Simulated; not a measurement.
A set of 12 reactions (ligand exchange), with CCSD(T)/CBS values in kJ/mol:

```csv
reaction,ΔE
`CC[SiH2][SbH2]` + `C=NCO` → `C=NC[O][SbH2]` + `CC[SiH3]`,35.3
`[SiH3]O[SiH](Cl)Cl` + `C=C[SiH2]S` → `C=C[SiH2]S[SiH](Cl)Cl` + `O[SiH3]`,57.9
`O=C=[N][Hf]([OH])([OH])[F]` + HCl → `[OH][Hf]([OH])([F])[Cl]` + `N=C=O`,-26.1
`[SiH3][SiH2]Br` + HCl → `Cl[SiH2]Br` + SiH₄,-93.8
`CB(N)C=[Se]` + CH₃OH → `COB(C)N` + `C=[Se]`,-92.4
`[CH3][GaH][SiH3]` + `[OH][Ga]([F])[F]` → `[F][Ga]([F])[O][SiH3]` + `[CH3][GaH2]`,-76.4
`[NH2][In]([NH2])[Cl]` + HCl → `[NH2][In]([Cl])[Cl]` + NH₃,-103.0
`C=C[SiH2]Br` + `BN` → `BN[SiH2]C=C` + HBr,53.8
`N[SiH](N)[SiH3]` + `NN` → `NN[SiH3]` + `N[SiH2]N`,-47.0
`CO[Si](O)(O)O[SiH3]` + `[OH][GeH]([OH])[OH]` → `[OH][GeH]([OH])[O][SiH3]` + `CO[Si](O)(O)O`,10.6
`C[BH][Al]([CH3])[F]` + CH₃OH → `C[O][Al]([CH3])[F]` + `BC`,-173.2
`O[SiH2][SiH2][GeH3]` + HCl → `Cl[SiH2][SiH2][GeH3]` + H₂O,-16.3
```

Computed with an electronic-structure code on PBE0-D4/def2-TZVP structures; ΔE is electronic, products minus reactants. CCSD(T)/CBS is the MP2 limit (def2-TZVPP, def2-QZVPP) plus CCSD(T) − MP2 in def2-TZVPP, frozen cores. This one scheme is used for every species. DFT in def2-TZVPP. B3LYP here is the variant with VWN-RPA as its local correlation; programs differ in this. Elements past krypton have def2 core potentials. For Br, Ga, Ge, Hf, In, Sb, Se outer-core shells are correlated without core-valence functions, which leaves a few kJ/mol of doubt a bond. Scalar relativity is left out up to krypton. One conformer a species, not always the lowest.

Task: Give the mean, mean absolute and largest difference (level minus CCSD(T)/CBS, kJ/mol) for: r2SCAN-D4, ωB97X-V, ωB97M-V, r2SCAN, PBE0, B3LYP, HF/def2-TZVPP, MP2/def2-TZVPP, SCS-MP2/def2-TZVPP, CCSD/def2-TZVPP, CCSD(T)/def2-TZVPP, SCS-MP2/def2-QZVPP, HF/CBS(def2), CCSD/CBS(def2). (Estimate.)

Result: Computed: 
```json
{"level": "r2SCAN-D4", "mean": "-0.4", "mean absolute": "3.2", "largest": "-7.3"}
{"level": "ωB97X-V", "mean": "-1.0", "mean absolute": "2.2", "largest": "-5.2"}
{"level": "ωB97M-V", "mean": "-2.4", "mean absolute": "2.9", "largest": "-5.5"}
{"level": "r2SCAN", "mean": "-0.3", "mean absolute": "3.2", "largest": "-7.8"}
{"level": "PBE0", "mean": "4.1", "mean absolute": "6.8", "largest": "15.2"}
{"level": "B3LYP", "mean": "0.0", "mean absolute": "4.6", "largest": "15.6"}
{"level": "HF/def2-TZVPP", "mean": "-6.0", "mean absolute": "14.7", "largest": "35.4"}
{"level": "MP2/def2-TZVPP", "mean": "-2.7", "mean absolute": "4.2", "largest": "-11.4"}
{"level": "SCS-MP2/def2-TZVPP", "mean": "-3.2", "mean absolute": "5.9", "largest": "-12.9"}
{"level": "CCSD/def2-TZVPP", "mean": "0.3", "mean absolute": "3.9", "largest": "10.7"}
{"level": "CCSD(T)/def2-TZVPP", "mean": "0.5", "mean absolute": "2.4", "largest": "6.1"}
{"level": "SCS-MP2/def2-QZVPP", "mean": "-3.7", "mean absolute": "5.2", "largest": "-13.4"}
{"level": "HF/CBS(def2)", "mean": "-6.7", "mean absolute": "15.8", "largest": "38.6"}
{"level": "CCSD/CBS(def2)", "mean": "-0.2", "mean absolute": "2.0", "largest": "6.4"}
```

The largest T1 diagnostic in the set is 0.018, for `N=C=O` (customary mark 0.02).

CCSD(T)/CBS is a level of theory with its own doubt, and the functionals carry their triple-zeta basis error, so these figures describe this set and don't rank the functionals.

Wall times of runs on species here (2 to 15 atoms): PBE0-D4/def2-TZVPP single point (44 runs), 0.2 to 12 s each on 2 to 4 threads, plus one NVIDIA H100 GPU for 2 of the runs; B97M-V/def2-TZVPP single point (34 runs), 0.55 to 17 s each on 2 to 4 threads; wB97M-V/def2-TZVPP single point (44 runs), 0.55 to 28 s each on 2 to 4 threads, plus one NVIDIA H100 GPU for 2 of the runs; CCSD(T)/def2-QZVPP single point (12 runs), 0.95 s to 3.7 min each on 2 to 4 threads, plus one NVIDIA H100 GPU for 2 of the runs; PBE0-D4/def2-TZVP relaxation (44 runs), 0.65 s to 2.6 min each on 2 to 4 threads, plus one NVIDIA H100 GPU for 5 of the runs; PBE0-D4/def2-TZVP vibrational analysis (34 runs), 0.8 s to 5 min each on 2 to 4 threads. They ran on various AMD EPYC, Arm Neoverse and Intel Xeon processors (where recorded). Some hosts and some GPUs were shared, so the times are rough. The program was a development build.
